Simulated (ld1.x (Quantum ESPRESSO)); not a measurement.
Configuration tests for At (Z = 85) (TM)

ld1.x (Quantum ESPRESSO) 7.5 input, shortened:

```
&input
   title='At', zed=85., rel=1, dft='PZ', iswitch=3,
   config='[Xe] 4f14 5d10 6s1.5 6p5.5'
 /
 &inputp
   pseudotype=2, tm=.true., lloc=0,
   nlcc=.false.
 /
2
6P  2  1   5.50   0.00  2.25  2.25  0.0
6S  1  0   1.50   0.00  1.80  1.80  0.0
 &test
   configts(1)='6s1.5 6p5.5'
 /
```

Energies are relative to the spin-unpolarised reference configuration 6s1.5 6p5.5; without spin polarisation the order of configurations can differ from experiment. Spin-polarised rows fill each open shell by Hund’s rule, majority spin first. The frozen-core shift is the all-electron ΔE with the core orbitals held at their reference shape minus the fully relaxed ΔE.

Task: Give the all-electron excitation energy and the error of the potential for: 6s2 6p5; 6s2 6p4; 6s2 6p3; 6s1 6p6; 6s2 6p1; 6s2 6p5.3; 6s2 6p2; 6s1.5 6p5.5 (spin-polarised); 6s2 6p5 (spin-polarised).

Result:

```tsv
valence configuration	charge	ΔE all-electron (eV)	error AE − PS (meV)	frozen-core shift (meV)
6s2 6p5	0	-6.447	+3.6	+3.7
6s2 6p4	+1	4.245	+3.9	+5.0
6s2 6p3	+2	23.207	+16	+35
6s1 6p6	0	6.534	+1.8	+4.7
6s2 6p1	+4	88.684	+147	+351
6s2 6p5.3	-0.3	-8.178	+4.4	+5.0
6s2 6p2	+3	51.162	+54	+131
6s1.5 6p5.5 (spin-polarised)	0	-0.118	+60	+1.6
6s2 6p5 (spin-polarised)	0	-6.558	+25	+4.6
```

The calculation behind this took 2.1 s of wall time on one thread (processor not recorded).
